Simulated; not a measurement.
All-electron atom: Bh III in [Rn] 5f14 6d4 7s1. All-electron calculation, Dirac Kohn-Sham, exchange-only PBE, spin-unpolarised, spherical densities, finite nucleus; open shells fill j = l - 1/2 first; Fermi nuclear charge, rms radius 5.97 fm (estimated from 0.836 A^(1/3) + 0.57 fm). Program: a radial shooting solver on a logarithmic mesh with Libxc functionals. Some entries of the table are withheld. Estimate them.

orbital  occ.  eigenvalue (eV)  <r^2> (bohr^2)
1s1/2       2        -169264.9       0.0001652
2s1/2       2        -33650.02        0.002367
2p1/2       2        -32710.05        0.001554
2p3/2       4        -24319.41        0.002704
3s1/2       2              (1)         0.01551
3p1/2       2        -8450.935         0.01364
3p3/2       4        -6443.765         0.01962
3d3/2       4        -5734.823         0.01443
3d5/2       6        -5372.491         0.01597
4s1/2       2        -2480.750         0.07006
4p1/2       2        -2263.525         0.06836
4p3/2       4        -1702.472         0.09295
4d3/2       4        -1362.654         0.08906
4d5/2       6        -1267.785         0.09624
4f5/2       6        -820.5448         0.08407
4f7/2       8        -793.1975         0.08728
5s1/2       2        -619.8608          0.2769
5p1/2       2        -525.6673             (2)
5p3/2       4        -371.3838             (3)
5d3/2       4        -233.9403          0.4568
5d5/2       6        -211.5947          0.4962
6s1/2       2        -113.0896           1.245
6p1/2       2              (4)           1.475
6p3/2       4              (5)           2.196
5f5/2       6         -54.2302          0.7973
5f7/2       8         -50.1476          0.8425
7s1/2       1         -21.6016             (6)
6d3/2       4         -21.1390           4.350
6d5/2       0         -19.2320           4.957

Answer. 
(1) 3s1/2 eigenvalue (eV): -8902.960
(2) 5p1/2 <r^2> (bohr^2): 0.2901
(3) 5p3/2 <r^2> (bohr^2): 0.3935
(4) 6p1/2 eigenvalue (eV): -82.0105
(5) 6p3/2 eigenvalue (eV): -54.3328
(6) 7s1/2 <r^2> (bohr^2): 7.749

The run behind this took 0.19 s of wall time on one thread (processor not recorded).
